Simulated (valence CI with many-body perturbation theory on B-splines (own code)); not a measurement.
Cf⁹³⁺: fill in the table

Method: valence CI with perturbative core correlation (CI+MBPT): three valence electrons over a frozen Dirac-Fock core [He], radial functions for each j: 11 s, 11 p, 9 d, 7 f, 5 g, 2 h, 1 i, with the one-electron correlation potential Σ1 (screened to all orders), the two-electron term Σ2, the three-electron term Σ3, Breit, model QED; selected single and double excitations, second order for the rest (own B-spline code, finite nucleus).

The last digits are not significant, and no measured levels were compared; by estimate large intervals hold to a few tenths of a per cent, small ones and those within an open d or f shell to about a per cent.

```tsv
Level	E (Ry)
(2s^2 2p1/2) J=1/2	0.00
(2s 2p1/2^2) J=1/2	33.46
(2s^2 2p3/2) J=3/2	?
(2s 2p1/2 2p3/2) J=3/2 [a]	435.40
(2s 2p1/2 2p3/2) J=5/2	?
(2s 2p1/2 2p3/2) J=3/2 [b]	447.12
(2s 2p1/2 2p3/2) J=1/2	?
(2p1/2^2 2p3/2) J=3/2	481.10
(2s 2p3/2^2) J=5/2	?
(2s 2p3/2^2) J=1/2	860.82
(2s 2p3/2^2) J=3/2	860.89
(2p1/2 2p3/2^2) J=3/2	887.11
(2p1/2 2p3/2^2) J=5/2	888.44
(2p1/2 2p3/2^2) J=1/2	?
(2p3/2^3) J=3/2	1304.14
(2s^2 3s) J=1/2	1563.16
(2s^2 3p1/2) J=1/2	1573.60
(2s 2p1/2 3s) J=1/2 [a]	1585.43
(2s 2p1/2 3s) J=3/2	1587.90
(2s 2p1/2 3s) J=1/2 [b]	?
```

Levels are named by their leading jj configuration (3d3/2^4 stands for four electrons in 3d with j = 3/2), which in mixed levels can hold well under half, so a name can repeat and another be missing. Letters in brackets count levels of one name in rising energy.

The levels stand in rising order. What does the calculation give for the missing energies?

(2s^2 2p3/2) J=3/2 411.80; (2s 2p1/2 2p3/2) J=5/2 438.48; (2s 2p1/2 2p3/2) J=1/2 447.26; (2s 2p3/2^2) J=5/2 848.69; (2p1/2 2p3/2^2) J=1/2 895.22; (2s 2p1/2 3s) J=1/2 [b] 1591.94.

Time and hardware: the run behind this needed 2.3 min (wall time) on one thread of Arm Neoverse V1. The host was shared with other jobs, which can slow a run.
